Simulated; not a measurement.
The promethium ion Pm3+, configuration [Xe] 4f4. Calculated with a radial shooting solver on a logarithmic mesh with Libxc functionals: scalar-relativistic Kohn-Sham, HCTH/407, spin-polarised, spherical densities, point nucleus; open shells are filled with parallel spins first (spin-orbit coupling, left out, can overturn this in heavy ions).

Normalised radial functions P(r) = r R(r), r in bohr:

| r | 5p down | 4f down |
|---|---|---|
| 0.001092 | 0.0010 | 0.0000 |
| 0.001251 | 0.0012 | 0.0000 |
| 0.001433 | 0.0015 | 0.0000 |
| 0.001655 | 0.0020 | 0.0000 |
| 0.001896 | 0.0025 | 0.0000 |
| 0.002172 | 0.0031 | 0.0000 |
| 0.002508 | 0.0040 | 0.0000 |
| 0.002874 | 0.0051 | 0.0000 |
| 0.003292 | 0.0064 | 0.0000 |
| 0.003802 | 0.0082 | 0.0000 |
| 0.004356 | 0.0104 | 0.0000 |
| 0.005031 | 0.0132 | 0.0000 |
| 0.005764 | 0.0166 | 0.0000 |
| 0.006604 | 0.0208 | 0.0000 |
| 0.007626 | 0.0263 | 0.0000 |
| 0.008737 | 0.0328 | 0.0000 |
| 0.01001 | 0.0406 | 0.0000 |
| 0.01156 | 0.0507 | 0.0000 |
| 0.01324 | 0.0621 | 0.0001 |
| 0.01517 | 0.0755 | 0.0001 |
| 0.01752 | 0.0919 | 0.0002 |
| 0.02008 | 0.1095 | 0.0003 |
| 0.023 | 0.1288 | 0.0005 |
| 0.02657 | 0.1505 | 0.0008 |
| 0.03044 | 0.1711 | 0.0013 |
| 0.03487 | 0.1903 | 0.0021 |
| 0.04027 | 0.2068 | 0.0034 |
| 0.04614 | 0.2158 | 0.0053 |
| 0.05286 | 0.2152 | 0.0084 |
| 0.06104 | 0.2002 | 0.0134 |
| 0.06994 | 0.1693 | 0.0205 |
| 0.08077 | 0.1166 | 0.0316 |
| 0.09254 | 0.0480 | 0.0471 |
| 0.106 | -0.0354 | 0.0688 |
| 0.1224 | -0.1317 | 0.1010 |
| 0.1403 | -0.2178 | 0.1421 |
| 0.1607 | -0.2838 | 0.1958 |
| 0.1856 | -0.3135 | 0.2681 |
| 0.2126 | -0.2890 | 0.3515 |
| 0.2436 | -0.2066 | 0.4489 |
| 0.2814 | -0.0619 | 0.5637 |
| 0.3223 | 0.1091 | 0.6774 |
| 0.3693 | 0.2808 | 0.7887 |
| 0.4265 | 0.4199 | 0.8942 |
| 0.4886 | 0.4722 | 0.9717 |
| 0.5598 | 0.4231 | 1.0187 |
| 0.6465 | 0.2586 | 1.0295 |
| 0.7407 | 0.0201 | 1.0024 |
| 0.8486 | -0.2579 | 0.9431 |
| 0.9801 | -0.5420 | 0.8536 |
| 1.123 | -0.7555 | 0.7537 |
| 1.297 | -0.8897 | 0.6402 |
| 1.486 | -0.9161 | 0.5314 |
| 1.702 | -0.8518 | 0.4257 |
| 1.966 | -0.7105 | 0.3218 |
| 2.252 | -0.5422 | 0.2351 |
| 2.58 | -0.3775 | 0.1638 |
| 2.98 | -0.2333 | 0.1061 |
| 3.414 | -0.1319 | 0.0655 |
| 3.911 | -0.0649 | 0.0366 |
| 4.517 | -0.0259 | 0.0175 |
| 5.175 | -0.0092 | 0.0077 |

5p down: eigenvalue -48.534 eV, 3 radial nodes at r = 0.100, 0.296, 0.748 bohr, <r> = 1.62 bohr, 90 % of the charge inside 2.35 bohr. 4f down (empty): eigenvalue -30.564 eV, 0 radial nodes, <r> = 0.945 bohr, 90 % of the charge inside 1.62 bohr.

The run behind this took 0.35 s of wall time on one thread (processor not recorded).
